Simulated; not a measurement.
All-electron atom: Cm LV in [Kr] 4d5.75 5d0.25 (fractional occupations, a model configuration).

All-electron calculation, Dirac Kohn-Sham, RPBE, spin-unpolarised, spherical densities, point nucleus; open shells are shared between the two j in proportion to 2j + 1. Program: a radial shooting solver on a logarithmic mesh with Libxc functionals.

Energy parts (hartree):
total: -29188.6526
kinetic: 37300.8296
electron-nucleus: -71848.6946
Hartree: 5759.9190
exchange-correlation: -400.7066

Orbitals (lengths in bohr, moments of r in powers of bohr; r(max) is where P^2 peaks):
| orbital | occ. | eigenvalue (hartree) | r(max) | <r> | <r^4> |
|---|---|---|---|---|---|
| 1s1/2 | 2 | -4833.017 | 0.007483 | 0.01278 | 1.549e-07 |
| 2s1/2 | 2 | -1002.675 | 0.04537 | 0.05279 | 0.00002052 |
| 2p1/2 | 2 | -971.4254 | 0.03200 | 0.04252 | 0.00001161 |
| 2p3/2 | 4 | -796.9616 | 0.04147 | 0.05330 | 0.00002359 |
| 3s1/2 | 2 | -332.0861 | 0.1279 | 0.1365 | 0.0006982 |
| 3p1/2 | 2 | -318.2957 | 0.1181 | 0.1279 | 0.0005860 |
| 3p3/2 | 4 | -276.6673 | 0.1364 | 0.1464 | 0.0009611 |
| 3d3/2 | 4 | -255.8925 | 0.1045 | 0.1258 | 0.0005930 |
| 3d5/2 | 6 | -247.6126 | 0.1092 | 0.1312 | 0.0006803 |
| 4s1/2 | 2 | -151.2728 | 0.2734 | 0.2775 | 0.01055 |
| 4p1/2 | 2 | -145.0917 | 0.2678 | 0.2728 | 0.01021 |
| 4p3/2 | 4 | -131.5588 | 0.2973 | 0.3006 | 0.01481 |
| 4d3/2 | 2.3 | -122.3052 | 0.2804 | 0.2878 | 0.01322 |
| 4d5/2 | 3.45 | -119.6109 | 0.2881 | 0.2953 | 0.01452 |
| 5s1/2 | 0 | -85.74668 | 0.4938 | 0.4803 | 0.08929 |
| 5p1/2 | 0 | -82.76797 | 0.4942 | 0.4805 | 0.09106 |
| 5p3/2 | 0 | -77.00525 | 0.5357 | 0.5174 | 0.1214 |
| 5d3/2 | 0.1 | -72.53087 | 0.5314 | 0.5134 | 0.1219 |
| 5d5/2 | 0.15 | -71.35113 | 0.5420 | 0.5228 | 0.1306 |

The highest occupied level is 5d5/2 at -1941.6 eV. The configuration is held as typed, so some empty levels lie below it. Summed over all electrons, <r^2> = 1.793 bohr^2, which gives a Langevin (diamagnetic) susceptibility term of -1.42 x 10^-6 cm^3/mol.

Time and hardware: the run behind this needed 0.11 s of wall time on one thread (processor not recorded).
